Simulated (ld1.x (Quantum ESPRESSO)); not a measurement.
Scattering properties, PAW potential for Yb (Z = 70)

ytterbium (Yb), PAW, made with ld1.x (Quantum ESPRESSO) 7.5 (PBEsol, fully relativistic). Core [Kr] 4d10, reference 4f14 5s2 5p6 5d0 6s2 6p0. Waves: 5s (bound): rcut 2.25, rcutus 2.55 bohr; 6s (bound): rcut 2.25, rcutus 2.55 bohr; 5p (bound): rcut 1.95, rcutus 2.30 bohr; 6p (bound, empty): rcut 1.95, rcutus 2.30 bohr; 5d (bound, empty): rcut 1.85, rcutus 2.55 bohr; 5d channel at 2.75 Ry: rcut 1.85, rcutus 2.55 bohr; 4f (bound): rcut 1.05, rcutus 1.15 bohr; 4f channel at 0.5 Ry: rcut 1.05, rcutus 1.15 bohr. Local part: all-electron potential smoothed inside 1.60 bohr (lloc = -2). Core correction: Bessel-smoothed model core inside 0.55 bohr. Augmentation charge: BESSEL, radius 1.00 bohr.

Open shells are filled in proportion to 2j + 1 (rel_dist='average').

The phase is arctan(r·u′/u) with u = r·R(r), unwrapped; energies in Ry, scanned from -6 to 5 Ry. A pole is an energy at which the radial function vanishes at the test radius. The pseudo phase is shifted by a multiple of π to meet the all-electron one at the reference energy, and phase errors are pseudo minus all-electron; the curves can meet again beyond the range given. Levels narrower than the energy grid can be missing from the lists of poles.

Q: For each channel, where are the poles, and over which energies does the pseudopotential scatter like the atom?

A:

| channel | radius (bohr) | reference energy (Ry) | poles, all-electron | poles, pseudo | unbroken range about the reference energy with phases within 0.05 rad | phase error 1 Ry above the reference energy (rad) |
| --- | --- | --- | --- | --- | --- | --- |
| s | 2.74 | -0.29 | -3.99, 2.80 | -3.99, 3.02 | below 4.7 | +0.008 |
| p1/2 | 2.74 | -0.09 | -2.22, 4.01 | -2.22, 3.93 | above -2.4 | -0.032 |
| p3/2 | 2.74 | -0.07 | -1.70, 4.54 | -1.70 | the whole range | +0.007 |
| d3/2 | 2.74 | -0.06 | 0.90 | 0.90 | above -5.6 | +0.002 |
| d5/2 | 2.74 | -0.05 | 0.98 | 0.98 | the whole range | +0.002 |
| f5/2 | 2.74 | -0.28 | -0.25, 4.11 | -0.25, 4.12 | the whole range | +0.000 |
| f7/2 | 2.74 | -0.18 | -0.15, 4.14 | -0.15, 4.15 | the whole range | +0.000 |

The ghost test of this file was not conclusive.

Phases in the f5/2 channel:

```json
{"E (Ry)": "-6.00", "all-electron": "1.431", "pseudo": "1.431"}
{"E (Ry)": "-5.74", "all-electron": "1.429", "pseudo": "1.429"}
{"E (Ry)": "-5.48", "all-electron": "1.426", "pseudo": "1.426"}
{"E (Ry)": "-5.22", "all-electron": "1.423", "pseudo": "1.423"}
{"E (Ry)": "-4.96", "all-electron": "1.420", "pseudo": "1.420"}
{"E (Ry)": "-4.70", "all-electron": "1.416", "pseudo": "1.416"}
{"E (Ry)": "-4.44", "all-electron": "1.413", "pseudo": "1.413"}
{"E (Ry)": "-4.18", "all-electron": "1.409", "pseudo": "1.409"}
{"E (Ry)": "-3.92", "all-electron": "1.404", "pseudo": "1.404"}
{"E (Ry)": "-3.66", "all-electron": "1.400", "pseudo": "1.400"}
{"E (Ry)": "-3.40", "all-electron": "1.395", "pseudo": "1.395"}
{"E (Ry)": "-3.14", "all-electron": "1.389", "pseudo": "1.389"}
{"E (Ry)": "-2.88", "all-electron": "1.383", "pseudo": "1.383"}
{"E (Ry)": "-2.62", "all-electron": "1.376", "pseudo": "1.376"}
{"E (Ry)": "-2.36", "all-electron": "1.369", "pseudo": "1.369"}
{"E (Ry)": "-2.10", "all-electron": "1.360", "pseudo": "1.360"}
{"E (Ry)": "-1.84", "all-electron": "1.350", "pseudo": "1.350"}
{"E (Ry)": "-1.58", "all-electron": "1.339", "pseudo": "1.339"}
{"E (Ry)": "-1.32", "all-electron": "1.325", "pseudo": "1.325"}
{"E (Ry)": "-1.06", "all-electron": "1.308", "pseudo": "1.308"}
{"E (Ry)": "-0.80", "all-electron": "1.284", "pseudo": "1.284"}
{"E (Ry)": "-0.54", "all-electron": "1.238", "pseudo": "1.238"}
{"E (Ry)": "-0.28", "all-electron": "-1.171", "pseudo": "-1.175"}
{"E (Ry)": "-0.02", "all-electron": "-1.849", "pseudo": "-1.849"}
{"E (Ry)": "0.24", "all-electron": "-1.907", "pseudo": "-1.907"}
{"E (Ry)": "0.50", "all-electron": "-1.960", "pseudo": "-1.960"}
{"E (Ry)": "0.76", "all-electron": "-2.028", "pseudo": "-2.028"}
{"E (Ry)": "1.02", "all-electron": "-2.125", "pseudo": "-2.125"}
{"E (Ry)": "1.28", "all-electron": "-2.280", "pseudo": "-2.280"}
{"E (Ry)": "1.54", "all-electron": "-2.554", "pseudo": "-2.554"}
{"E (Ry)": "1.80", "all-electron": "-3.045", "pseudo": "-3.045"}
{"E (Ry)": "2.06", "all-electron": "-3.657", "pseudo": "-3.657"}
{"E (Ry)": "2.32", "all-electron": "-4.081", "pseudo": "-4.081"}
{"E (Ry)": "2.58", "all-electron": "-4.314", "pseudo": "-4.314"}
{"E (Ry)": "2.84", "all-electron": "-4.449", "pseudo": "-4.449"}
{"E (Ry)": "3.10", "all-electron": "-4.536", "pseudo": "-4.536"}
{"E (Ry)": "3.36", "all-electron": "-4.598", "pseudo": "-4.598"}
{"E (Ry)": "3.62", "all-electron": "-4.645", "pseudo": "-4.645"}
{"E (Ry)": "3.88", "all-electron": "-4.683", "pseudo": "-4.683"}
{"E (Ry)": "4.14", "all-electron": "-4.716", "pseudo": "-4.715"}
{"E (Ry)": "4.40", "all-electron": "-4.745", "pseudo": "-4.745"}
{"E (Ry)": "4.66", "all-electron": "-4.774", "pseudo": "-4.773"}
{"E (Ry)": "4.92", "all-electron": "-4.803", "pseudo": "-4.802"}
```

The run behind this took 3.5 s of wall time on one thread (processor not recorded).
